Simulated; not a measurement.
Q: The mean radii <r> (bohr) of the occupied orbitals of an atom or ion are listed with their occupations. Method: scalar-relativistic Kohn-Sham, BLYP, spin-polarised, spherical densities, finite nucleus; Fermi nuclear charge, rms radius of each element as measured or else 0.836 A^(1/3) + 0.57 fm; computed with a radial shooting solver on a logarithmic mesh with Libxc functionals.

| orbital | occ. | <r> |
|---|---|---|
| 1s up | 1 | 0.01301 |
| 1s down | 1 | 0.01301 |
| 2s up | 1 | 0.05459 |
| 2s down | 1 | 0.05459 |
| 2p up | 3 | 0.05131 |
| 2p down | 3 | 0.05130 |
| 3s up | 1 | 0.1408 |
| 3s down | 1 | 0.1408 |
| 3p up | 3 | 0.1457 |
| 3p down | 3 | 0.1457 |
| 3d up | 5 | 0.1327 |
| 3d down | 5 | 0.1327 |
| 4s up | 1 | 0.3030 |
| 4s down | 1 | 0.3030 |
| 4p up | 3 | 0.3271 |
| 4p down | 3 | 0.3270 |
| 4d up | 5 | 0.3376 |
| 4d down | 5 | 0.3375 |
| 4f up | 7 | 0.3282 |
| 4f down | 7 | 0.3279 |
| 5s up | 1 | 0.6013 |
| 5s down | 1 | 0.6000 |
| 5p up | 3 | 0.6603 |
| 5p down | 3 | 0.6594 |
| 5d up | 3 | 0.7223 |

Name the element and its charge. Open shells, if any, are filled with parallel spins first.

A: Z = 95, americium, charge +24: Am24+ in [Xe] 4f14 5d3. The 1s radius gives Z: for a bare nucleus <r> = (2 gamma + 1)/(2Z) with gamma = sqrt(1 - (Z/c)^2), 0.01285 bohr for Z = 95, and screening makes it slightly larger (0.01301 here). The occupations add up to 71, and the charge is Z minus that.

The calculation behind this needed 0.36 s of wall time on one thread (processor not recorded).
